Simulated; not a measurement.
An input meant for Sn₁₀O₄H₁₆ (charge 0, singlet).

```yaml
crystal:
  periodic: [false, false, false]
  atoms:
    - {symbol: Sn, position_ang: [-4.351632, 2.468549, -2.753073]}
    - {symbol: Sn, position_ang: [3.032860, -2.903674, -2.917725]}
    - {symbol: Sn, position_ang: [-2.599304, -3.098097, 3.548869]}
    - {symbol: Sn, position_ang: [4.150768, 4.355127, 2.820779]}
    - {symbol: Sn, position_ang: [-6.585449, -0.929932, 0.709269]}
    - {symbol: Sn, position_ang: [0.143134, -6.235575, 0.148867]}
    - {symbol: Sn, position_ang: [-0.089905, 0.669507, -5.433935]}
    - {symbol: Sn, position_ang: [-1.930146, 6.724053, -0.613304]}
    - {symbol: Sn, position_ang: [6.342525, 0.218308, -0.107770]}
    - {symbol: Sn, position_ang: [-0.083722, 1.507970, 4.851725]}
    - {symbol: O, position_ang: [4.934390, -4.785198, -5.700205]}
    - {symbol: O, position_ang: [-4.625314, -5.061783, 6.190812]}
    - {symbol: O, position_ang: [3.793221, 0.905907, 5.996548]}
    - {symbol: O, position_ang: [1.954306, 5.880940, -0.803748]}
    - {symbol: H, position_ang: [-6.507649, 3.875146, -4.815041]}
    - {symbol: H, position_ang: [3.736066, -5.560382, -6.874785]}
    - {symbol: H, position_ang: [-3.487245, -5.634109, 7.529244]}
    - {symbol: H, position_ang: [4.518694, -0.726727, 5.518850]}
    - {symbol: H, position_ang: [-8.315466, -3.002873, -1.157688]}
    - {symbol: H, position_ang: [-8.724601, 0.809736, 2.488673]}
    - {symbol: H, position_ang: [-1.797299, -8.314268, -1.508426]}
    - {symbol: H, position_ang: [2.227979, -8.103594, 1.878182]}
    - {symbol: H, position_ang: [-0.956255, -0.020357, -8.529476]}
    - {symbol: H, position_ang: [1.782625, 3.414126, -5.702062]}
    - {symbol: H, position_ang: [2.352886, 5.107459, -2.446906]}
    - {symbol: H, position_ang: [-2.051040, 9.477541, -2.412249]}
    - {symbol: H, position_ang: [8.682612, 0.992092, -2.298856]}
    - {symbol: H, position_ang: [7.834431, -1.852543, 2.003215]}
    - {symbol: H, position_ang: [-2.052538, 7.541860, 2.555532]}
    - {symbol: H, position_ang: [-1.328898, 2.280845, 7.834666]}
basis:
  gaussian: {orbitals: def2-SVPD, fitting: {mean_field: def2-universal-jkfit}}
hamiltonian: {xc: {name: PBE-QIDH}}
scf: {lower_state_search: off}
output: {forces: true}
```

```sh
$ dft run in.yaml --threads 2 --pin off --events-out ev --progress --plain --max-ram 22528MiB --backend cuda --devices 0, --max-vram 18GiB
```

Shortened log:

```
Functional definition: PBE-QIDH
2776 factors; integrals over basis functions are off by at most 6.1e-1 eV
mean field evaluation 1: about -66411.6916 eV, gradient 1.6e2 eV
mean field evaluation 2: about -66411.6910 eV, gradient 1.6e2 eV
mean field evaluation 4: about -66113.6991 eV, gradient 1.8e2 eV
mean field evaluation 8: about -66545.3383 eV, gradient 3.3e1 eV
mean field evaluation 16: about -66559.7360 eV, gradient 6.7e-1 eV
mean field evaluation 32: about -66559.8274 eV, gradient 8.9e-3 eV
mean field -66559.82740537 eV, -2446.0285412760 hartree, gradient 9.2e-8 eV, S^2 0.000000; 0 other end points of the search recorded, 0 dependent functions left out; unrestricted orbitals would lower it
44 core orbitals not correlated: weight in the atoms' cores, before any rotation towards them, 1.000 or more for the frozen orbitals, at most 0.000 for the correlated occupied ones
reference -66559.82746870 eV, -2446.0285436033 hartree; 90, 90 occupied and 406, 406 virtual orbitals, 2776 factors
second order -82.56747852 eV of doubles, -0.00000000 eV of singles
Total energy: -66587.34996154 eV, -2447.0399765598 hartree
Atom 0 at    -4.351632     2.468549    -2.753073 Å, force    -0.720724     0.554361    -1.024179 eV/Å
Atom 1 at     3.032860    -2.903674    -2.917725 Å, force     0.588050    -0.042333    -1.262697 eV/Å
Atom 2 at    -2.599304    -3.098097     3.548869 Å, force    -0.608266    -0.418541     1.003196 eV/Å
Atom 3 at     4.150768     4.355127     2.820779 Å, force    -0.329757    -0.012795    -0.341790 eV/Å
Atom 4 at    -6.585449    -0.929932     0.709269 Å, force    -1.824447    -0.123140     0.006354 eV/Å
Atom 5 at     0.143134    -6.235575     0.148867 Å, force    -0.015628    -2.153866     0.090376 eV/Å
Atom 6 at    -0.089905     0.669507    -5.433935 Å, force     0.325343     0.780080    -1.259345 eV/Å
Atom 7 at    -1.930146     6.724053    -0.613304 Å, force     0.692254     1.351513     0.513446 eV/Å
Atom 8 at     6.342525     0.218308    -0.107770 Å, force     1.728676    -0.597446    -0.030562 eV/Å
Atom 9 at    -0.083722     1.507970     4.851725 Å, force     0.399934     0.105861     1.593930 eV/Å
Atom 10 at     4.934390    -4.785198    -5.700205 Å, force    -3.685357    -1.544331    -2.310652 eV/Å
Atom 11 at    -4.625314    -5.061783     6.190812 Å, force     3.588001    -0.948904     2.785965 eV/Å
Atom 12 at     3.793221     0.905907     5.996548 Å, force     0.951524    -3.814847    -1.716166 eV/Å
Atom 13 at     1.954306     5.880940    -0.803748 Å, force     0.497705    -2.139143    -3.503104 eV/Å
Atom 14 at    -6.507649     3.875146    -4.815041 Å, force     0.997114    -0.627918     0.938313 eV/Å
Atom 15 at     3.736066    -5.560382    -6.874785 Å, force     3.164645     2.090857     3.148994 eV/Å
Atom 16 at    -3.487245    -5.634109     7.529244 Å, force    -2.968483     1.577570    -3.623181 eV/Å
Atom 17 at     4.518694    -0.726727     5.518850 Å, force    -1.997335     4.236483     1.176976 eV/Å
Atom 18 at    -8.315466    -3.002873    -1.157688 Å, force     0.813369     1.026161     0.904099 eV/Å
Atom 19 at    -8.724601     0.809736     2.488673 Å, force     1.011593    -0.870445    -0.882282 eV/Å
Atom 20 at    -1.797299    -8.314268    -1.508426 Å, force     1.032529     1.039012     0.887922 eV/Å
Atom 21 at     2.227979    -8.103594     1.878182 Å, force    -1.121343     0.930434    -0.892946 eV/Å
Atom 22 at    -0.956255    -0.020357    -8.529476 Å, force     0.420360     0.309124     1.413354 eV/Å
Atom 23 at     1.782625     3.414126    -5.702062 Å, force    -0.817512    -1.270879     0.087339 eV/Å
Atom 24 at     2.352886     5.107459    -2.446906 Å, force    -0.996693     1.936513     4.192254 eV/Å
Atom 25 at    -2.051040     9.477541    -2.412249 Å, force     0.026675    -1.198302     0.846011 eV/Å
Atom 26 at     8.682612     0.992092    -2.298856 Å, force    -1.103196    -0.398306     1.053241 eV/Å
Atom 27 at     7.834431    -1.852543     2.003215 Å, force    -0.673390     0.984852    -0.974257 eV/Å
Atom 28 at    -2.052538     7.541860     2.555532 Å, force     0.059456    -0.386349    -1.443616 eV/Å
Atom 29 at    -1.328898     2.280845     7.834666 Å, force     0.564903    -0.375275    -1.376993 eV/Å
Dipole moment:     0.795515    -4.654056     1.821768 e Å
Checks for a lower state left out: starts, cluster_reference, orbital_swaps, neighbouring_geometries, increment
```

Something in this input is off. What?

The coordinates are in bohr but typed as ångström. The run converged. The result belongs to that input, not to the species as meant. The restricted singlet is unstable: a solution with broken spin symmetry lies lower.

The run behind this (30 atoms in its input) took 37 s of wall time on one NVIDIA H100 GPU, with 2 threads of AMD EPYC 7R13. The host and GPU were shared, and the program was a development build.
